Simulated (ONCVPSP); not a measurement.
## Varying the ONCV potential for Ra

Base potential:

```
Element                 : Ra (Z = 88)
Generator               : ONCVPSP 4.0.1
Type                    : optimised norm-conserving Vanderbilt (ONCV)
Functional              : PBE
Relativity              : scalar-relativistic
Frozen core             : [Xe] 4f14 5d10
Valence charge          : 10
Reference configuration : 6s2 6p6 7s2
Partial waves           : 6s+7s: rc 2.55 bohr, ncon 4, nbas 7, qcut 4.5 1/bohr, 2 projectors; 6p: rc 3.10 bohr, ncon 5, nbas 8, qcut 3.6 1/bohr, 1 projector; d scattering state at 0.03 Ha: rc 2.75 bohr, ncon 3, nbas 7, qcut 3.8 1/bohr, 1 projector
Local potential         : polynomial inside 2.00 bohr (lpopt 5, dvloc0 0 Ha)
Core correction         : polynomial model core, fcfact 0.75
```

In the d channel the program set the typed energies aside and used 0.050 Ha.

Cutoffs, loose and tight: the cutoffs (Ha) at which the residual kinetic energy of the hardest occupied pseudo-wave falls to 1 and 0.1 mHa per electron. They do not see the model core or the augmentation charge, which bear on the density cutoff. Test errors are all-electron minus pseudo excitation energies from the reference, over the configurations 6s2 6p6 7s1; 6s2 6p6 7s0; 6s2 6p6 7s1.5; 6s2 6p6 6d1 7s1. A dash means not determined; rows that change the core or the reference have their own tests.

| change | outcome | cutoff, loose | cutoff, tight | bound ghosts | GHOST(+) flags above zero | largest test error (meV) |
| --- | --- | --- | --- | --- | --- | --- |
| base | generated, projector energies reset by the program | 7.5 Ha | 9.1 Ha | none | s | -3.6 |
| d: rc 2.55, qcut 4.1 | generated, projector energies reset by the program | 7.5 Ha | 9.1 Ha | none | s | -3.8 |
| core correction polynomial model core, fcfact 0.56 | generated, projector energies reset by the program | 7.5 Ha | 9.1 Ha | none | s | -3.6 |
| core correction none | generated, projector energies reset by the program | 7.5 Ha | 9.1 Ha | none | s | -2.7 |

**Question.** What comes out with this change to the base: all radii but the core radius scaled by about 1.23 (s 3.14, p 3.82, d 3.40 bohr); local potential polynomial inside 2.46 bohr (lpopt 5, dvloc0 0 Ha)?

**Answer.** outcome: generated, projector energies reset by the program; cutoff, loose: 5.2 Ha; cutoff, tight: 7.1 Ha; bound ghosts: none; GHOST(+) flags above zero: none; largest test error (meV): -4.9.

**Question.** What comes out with this change to the base: p: qcut 3.7?

**Answer.** outcome: generated, projector energies reset by the program; cutoff, loose: 7.5 Ha; cutoff, tight: 9.0 Ha; bound ghosts: none; GHOST(+) flags above zero: s; largest test error (meV): -3.6.

Timing: 6 timed runs behind this took 3.6 to 4.2 s of wall time each (median 3.8 s), on one thread (processor not recorded).
